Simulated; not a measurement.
All-electron atom: N1.25+ in [He] 2s2 2p(up 1.25, down 0.5) (fractional occupations, a model configuration). Method: non-relativistic Kohn-Sham, PBE, spin-polarised, spherical densities, point nucleus; computed with a radial shooting solver on a logarithmic mesh with Libxc functionals.

Unscreened Slater integrals over Kohn-Sham orbitals (cm^-1). They are taken over the spin-up orbitals.

| integral | value |
|---|---|
| F0(2p,2p) | 164410 |
| F2(2p,2p) | 75475 |
| F0(2p,2s) | 163110 |
| G1(2p,2s) | 99962 |
| F0(2p,1s) | 232800 |
| G1(2p,1s) | 25899 |
| F0(2s,2s) | 163070 |
| F0(2s,1s) | 230140 |
| G0(2s,1s) | 17522 |
| F0(1s,1s) | 900370 |

Derived for the open shells (J is the average intra-shell exchange parameter used in DFT+U). 2p: J = F2/5 = 15100 cm^-1.

Time and hardware: the run behind this needed 0.1 s of wall time on one thread (processor not recorded).
